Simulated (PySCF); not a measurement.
Computed with PySCF, PBE0-D3(BJ)/def2-SVP geometry optimisation, gas phase, def2 core potentials past Kr. Rigid rotors, one computed conformer each. Atoms past krypton carry def2 core potentials.

Species:
1. Ag(CO)(SiH3), `[O+]#[C-]->[Ag][SiH3]`
2. `C#CN=C=S` (ethynyl isothiocyanate)
3. `[Br:1][AlH-:2]1[Cl+:3][AlH2-:4][Cl+:5]1` with Br1–Al2–Cl3–Al4 117°, Al2–Cl3–Al4–Cl5 -6°, Cl3–Al4–Cl5–Al2 6°, Br1–Al2–Cl5–Al4 -117°

Rotational constants (MHz) and dipole components (D):

| set | A | B | C | μa | μb | μc |
| --- | --- | --- | --- | --- | --- | --- |
| P | – | 1507 | 1507 | 1.43 | 0.00 | 0.00 |
| Q | 86336 | 1208 | 1208 | 5.16 | 0.07 | 0.00 |
| R | 2178 | 693.7 | 582.8 | 1.40 | 0.00 | 0.15 |

Question: Match each set to its species.

Answer: P = 2, Q = 1, R = 3.

- 1 (set Q): mass 165.9 u, 4 heavy atoms, longest extent 6.5 Å, Ia, Ib, Ic = 5.9, 418.4, 418.5 u·Å².
- 2 (set P): mass 83.0 u, 5 heavy atoms, longest extent 6.3 Å, C∞v, linear, I = 335.37 u·Å².
- 3 (set R): mass 205.8 u, 5 heavy atoms, longest extent 6.1 Å, Cs, asymmetric top, Ia, Ib, Ic = 232.1, 728.5, 867.1 u·Å².

Point groups hold within 0.08 Å; constants that symmetry makes equal can differ a little in the computed geometry, and forbidden dipole components can keep a residue. No structure here is proved a minimum.

Run times: 3 timed runs behind this (PBE0-D3(BJ)/def2-SVP geometry optimisation; inputs of 6 to 8 atoms) took 26 s to 4.5 min of wall time each, on one thread of Arm Neoverse V1 (where recorded). Some hosts were shared with other jobs.
